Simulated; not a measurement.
Consider the redistribution: `C[CH2][Sn][NH2]` + `N[Si]N` → `[NH2][Sn][NH2]` + `CC[Si]N`.

Computed with an electronic-structure code on PBE0-D4/def2-TZVP structures; ΔE is electronic, products minus reactants. CBS: MP2 limit from def2 TZ/QZ plus the TZ coupled-cluster correction, frozen cores. This one scheme is used for every species. DFT in def2-TZVPP. HSE06 is defined as in plane-wave codes. def2 core potentials past Kr. For Sn outer-core shells are correlated without core-valence functions, which leaves a few kJ/mol of doubt a bond. Each species was taken in one conformer, which may not be the lowest.

```
             level  ΔE (kcal/mol)  difference from CCSD(T)/CBS
            PBE-D4            7.9                         -0.9
           BLYP-D4            8.2                         -0.6
      CAM-B3LYP-D4            8.6                         -0.2
           ωB97X-V            8.2                         -0.6
          PBE-QIDH            9.0                          0.2
               PBE            7.9                         -0.9
             HSE06            8.5                         -0.3
         CAM-B3LYP            8.6                         -0.2
           LC-ωPBE            8.1                         -0.7
       HF/def2-SVP           10.3                          1.5
      MP2/def2-SVP            9.1                          0.3
     HF/def2-TZVPP            9.8                          1.0
    MP2/def2-TZVPP            9.6                          0.8
SCS-MP2/def2-TZVPP            9.5                          0.7
      HF/CBS(def2)            9.8                          1.0
    CCSD/CBS(def2)            9.0                          0.2
       CCSD(T)/CBS            8.8                            0
```

Largest T1 diagnostic among the species: 0.016.

Leaving LDA and LC-ωPBE aside and taking each functional with its dispersion term where it has one, the values, not all of them listed here, spread over 1.6 kcal/mol, from revPBE-D4 to BHLYP-D4. From BLYP to BHLYP (50 % exact exchange), in def2-TZVPP and without D4, ΔE moves by +0.9 kcal/mol.

CCSD(T)/CBS has its own doubt, a few kJ/mol and more with outer-core shells, so smaller differences from it don't rank the levels.

Wall times of runs on species here (7 to 11 atoms): LC-wPBE/def2-TZVPP single point (3 runs), 0.95 to 2.6 s each on 4 threads; revPBE-D4/def2-TZVPP single point (4 runs), 0.8 to 3.4 s each on 2 to 4 threads; PBE0-D4/def2-TZVPP single point (4 runs), 0.95 to 4.4 s each on 2 to 4 threads; B3LYP-D4/def2-TZVPP single point (4 runs), 1.2 to 6.5 s each on 2 to 4 threads; PBE0-D4/def2-TZVP relaxation (4 runs), 6 to 58 s each on 2 to 4 threads; PBE0-D4/def2-TZVP vibrational analysis (4 runs), 27 s to 4.2 min each on 2 to 4 threads. They ran on Arm Neoverse V1 or Arm Neoverse V2 (where recorded). Some hosts were shared, and the program was a development build.
